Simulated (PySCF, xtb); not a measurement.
Al2(mu-Cl)2(OH)4 (Al₂Cl₂H₄O₄), SMILES [OH][Al]([OH])[Cl].[OH][Al]([OH])[Cl] (of the two monomers; the molecule is their bridged dimer), neutral, multiplicity 1.

GFN2-xTB run with xtb at its own geometry gives an orbital gap of 8.09 eV and a dipole moment of 0.01 D.

Coordinates come from a B3LYP-D3(BJ)/def2-SVP optimisation. The isomer is the one that the SMILES or the coordinates give; other isomers of the formula were not compared. One conformer was computed; it need not be the lowest.

Problem. What does PBE/def2-TZVP (PySCF) give? (An estimate is asked for; the answer gives what the named calculation found.)

Solution. gap 5.92 eV (levels -7.16 and -1.23 eV), dipole 0.00 D.
